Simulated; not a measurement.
Reactions of CH₆ClFSi₂ (`C[SiH](Cl)[SiH2]F`).

Gas-phase electronic energies from the program, PBE0-D4/def2-TZVP geometries. CCSD(T)/CBS adds triple-zeta CCSD(T) − MP2 to the extrapolated MP2 energy (def2 sets, frozen cores). This one scheme is used for every species. Functionals use def2-TZVPP. No spin–orbit coupling; open shells (•) take unrestricted orbitals. For Br outer-core shells are correlated without core-valence functions, which leaves a few kJ/mol of doubt a bond. Scalar relativity is left out up to krypton. One conformer a species, not always the lowest.

| reaction | r2SCAN-D4 (eV) | HF/CBS(def2) (eV) | CCSD(T)/CBS(def2) (eV) |
| --- | --- | --- | --- |
| `C[SiH](Cl)[SiH2]F` + `O[SiH](Cl)Cl` → `F[SiH2]O[SiH](Cl)Cl` + `C[SiH2]Cl` | -1.35 | -1.75 | -1.43 |
| `C[SiH](Cl)[SiH2]F` → `C[SiH]Cl`• + `F[SiH2]`• | 3.19 | 2.49 | 3.51 |
| `C[SiH](Cl)[SiH2]F` → `[CH2]` (triplet) + `F[SiH2][SiH2]Cl` | 4.83 | 3.44 | 5.03 |
| `C[SiH](Cl)[SiH2]F` + `Cc1ccccc1` → `F[SiH2][SiH2]Cl` + `Cc1ccc(C)cc1` | 0.45 | 0.41 | 0.43 |
| `C[SiH](Cl)[SiH2]F` + `CSB(C)O` → `C[SiH2][SiH](C)Cl` + `CSB(O)F` | -0.14 | -0.09 | -0.08 |
| `C[SiH](Cl)[SiH2]F` → `C[SiH2]F` + `[SiH]Cl` | 2.09 | 1.68 | 1.90 |
| `C[SiH](Cl)[SiH2]F` + H₂ → `F[SiH2][SiH2]Cl` + CH₄ | -0.16 | -0.44 | -0.18 |
| `C[SiH](Cl)[SiH2]F` + `[NH2][Zn][Br]` → `[NH2][Zn][SiH2]F` + `C[SiH](Cl)Br` | 0.19 | 0.49 | 0.26 |

Largest T1 diagnostic: 0.015, for `[NH2][Zn][SiH2]F`.

Wall-clock times of runs on species here: PBE0-D4/def2-TZVP vibrational analysis (15 runs), 0.15 s to 3.8 min each. They ran on 2 to 4 threads of various AMD EPYC, Arm Neoverse and Intel Xeon processors (where recorded), plus one NVIDIA H100 GPU for one of the runs. Some shared hosts and GPUs; development build.
